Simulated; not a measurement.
Series AsH2X: r2SCAN-D4/def2-TZVP single points on relaxed structures, gas phase. Binding counts from free atoms in the multiplicity of their measured ground term, without zero-point energy. The structures are stationary points that may keep the symmetry of their start.

| species | atoms | state | geometry | HOMO (eV) | LUMO (eV) | gap (eV) | vertical triplet (eV) | binding per atom (eV) | point group (within 0.1 Å) |
| --- | --- | --- | --- | --- | --- | --- | --- | --- | --- |
| AsH2(NMe2) (C2H8AsN) | 12 | singlet | B3LYP-D4/def2-SVP | -5.33 | -0.55 | 4.78 | 4.50 | 3.49 | – |
| AsH2(tBu) (C4H11As) | 16 | singlet | PBE-D4/def2-SVP | -6.19 | -0.31 | 5.88 | 5.00 | 3.80 | Cs |

Estimate the rows for AsH2(SiMe3) (C3H11AsSi) (singlet, PBE-D4/def2-SVP geometry).


| species | atoms | state | geometry | HOMO (eV) | LUMO (eV) | gap (eV) | vertical triplet (eV) | binding per atom (eV) | point group (within 0.1 Å) |
| --- | --- | --- | --- | --- | --- | --- | --- | --- | --- |
| AsH2(SiMe3) (C3H11AsSi) | 16 | singlet | PBE-D4/def2-SVP | -6.16 | -0.06 | 6.11 | 5.36 | 3.67 | Cs |

The gap (eV) runs from 4.78 (AsH2(NMe2)) to 6.11 (AsH2(SiMe3)). The vertical triplet (eV) runs from 4.50 (AsH2(NMe2)) to 5.36 (AsH2(SiMe3)).

Run times: 13 of the runs behind this (inputs of 12 to 16 atoms) took 4 to 39 s of wall time each (median 11 s), on 2 to 4 threads of various AMD EPYC, Arm Neoverse and Intel Xeon processors. The hosts were shared with other jobs. The program was a development build.
